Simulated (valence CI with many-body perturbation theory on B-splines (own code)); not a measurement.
Values are calculated unless marked as measured or tabulated.
# Bk91+: what the settings do

Level of theory: configuration interaction combined with many-body perturbation theory (CI+MBPT): four valence electrons over a frozen Dirac-Fock core [He], radial functions for each j: 6 s, 6 p, 5 d, 3 f, 1 g, with the one-electron correlation potential Σ1, the two-electron term Σ2, the three-electron term Σ3, Breit, model QED; selected CI, second order for the rest, scaled by the run's own slope (own B-spline code, finite nucleus).

The last digits are not significant, and no measured levels were compared; by estimate large intervals hold to a few tenths of a per cent, small ones and those within an open d or f shell to about a per cent.

The reference run has the lowest level (2s^2 2p1/2^2) J=0 and an ionisation energy of 35517.5 eV. Its largest variational space holds 7273 state functions.

Levels are named by their leading jj configuration (3d3/2^4 stands for four electrons in 3d with j = 3/2), which in mixed levels can hold well under half, so a name can repeat and another be missing. Letters in brackets count levels of one name in rising energy.

Changed runs:
A. shift of the energy in Σ1 (hartree) 0 → 100.278
B. size limit of the variational space 10000 → 1500; second order for the rest on → off
C. size limit of the variational space 10000 → 3000; second order for the rest on → off; QED terms on → off
D. correlating orbitals by l 3 3 3 2 1 → 0 0 0 0 0 (bad on purpose)

Excitation energies of the reference run in Ry, and shifts in cm⁻¹:

| Level | Reference | A | B | C | D |
| --- | --- | --- | --- | --- | --- |
| (2s^2 2p1/2 2p3/2) J=1 | 382.22 | +56 | +2753 | -14788 | -13371 |
| (2s^2 2p1/2 2p3/2) J=2 | 383.34 | +56 | +3850 | -14643 | -12417 |
| (2s 2p1/2^2 2p3/2) J=2 | 417.82 | +11 | +3105 | +376084 | -10090 |
| (2s 2p1/2^2 2p3/2) J=1 | 427.37 | +11 | +4258 | +377100 | -4183 |
| (2s^2 2p3/2^2) J=2 | 770.10 | +112 | +2978 | -25147 | -20388 |
| (2s^2 2p3/2^2) J=0 | 777.09 | +112 | +183 | -25194 | -18155 |
| (2s 2p1/2 2p3/2^2) J=2 [a] | 797.65 | +67 | +2385 | +362136 | -23014 |
| (2s 2p1/2 2p3/2^2) J=3 | 800.97 | +67 | +2190 | +361885 | -20530 |
| (2s 2p1/2 2p3/2^2) J=0 | 809.11 | +67 | +238 | +362514 | -15514 |
| (2s 2p1/2 2p3/2^2) J=1 [a] | 811.47 | +67 | +3603 | +363306 | -15777 |
| (2s 2p1/2 2p3/2^2) J=2 [b] | 811.69 | +67 | +3225 | +363183 | -14088 |
| (2s 2p1/2 2p3/2^2) J=1 [b] | 812.24 | +67 | +3550 | +363063 | -14740 |
| Ionisation energy (eV) | 35517.5 | +0.012 | -0.0059 | +7.4 | -3.6 |

Run times: 5 timed runs behind this took 2 to 4.4 s of wall time each (median 2.3 s), on one thread of Intel Xeon 6975P-C (Granite Rapids). The hosts were shared with other jobs, which can slow a run.
